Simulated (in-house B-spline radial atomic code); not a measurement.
**Fm⁵⁺: [Kr] (4d3/2)4 (4d5/2)4 4f14 5s2 5p6 5d10 5f11 6s2 6p6 (with a hole in an inner shell)**

All numbers are computed (Dirac-Hartree-Fock, average of the jj configuration; Fermi nucleus of rms radius 5.88517 fm) with an all-electron radial atomic-structure program (B-spline basis), not measured.

Screening seen three ways: the hydrogenic charge with the same mean radius, Z_r = [3n² - l(l+1)]/(2<r>), the one with the same energy, Z_e = n√(-2ε), and Slater's rules. Values are occupation-weighted means over j. An effective charge above Z reflects the relativistic contraction of the inner shells.

```tsv
shell	electrons	ε (eV)	<r> (bohr)	Z_r	Z_e	Slater
1s	2	-143170	0.01201	124.95	102.58	99.70
2s	2	-27947	0.04946	121.32	90.64	95.85
2p	6	-23111	0.04712	106.11	82.43	95.85
3s	2	-7424.7	0.1292	104.47	70.08	88.75
3p	6	-6069.5	0.1343	93.10	63.36	88.75
3d	10	-4786.9	0.1247	84.19	56.27	78.85
4s	2	-2106.5	0.2779	86.37	49.77	72.25
4p	6	-1648.2	0.2995	76.80	44.03	72.25
4d	8	-1177	0.3111	67.50	37.20	61.55
4f	14	-718.05	0.3003	59.94	29.06	51.45
5s	2	-561.9	0.563	66.61	32.13	44.05
5p	6	-408.19	0.6289	58.04	27.39	44.05
5d	10	-235.94	0.7246	47.61	20.82	30.85
6s	2	-136.58	1.207	44.75	19.01	14.90
6p	6	-93.169	1.435	36.93	15.70	14.90
5f	11	-83.739	0.9394	33.53	12.40	20.50
```

The least bound orbital is 5f7/2 at -82.53 eV, while the most diffuse is 6p3/2 (<r> = 1.502 bohr against 0.9488 bohr): energy order and size order differ. The part-filled 4d shell lies below the filled 6p shell in orbital energy.

For the 1s electron the small component carries 15.5 % of the norm, the zero-frequency Breit interaction raises the level by 688 eV, self-energy by 496.5 eV, and vacuum polarisation lowers it by 141.1 eV.

The calculation behind this took 1.1 s of wall time on one thread (processor not recorded).
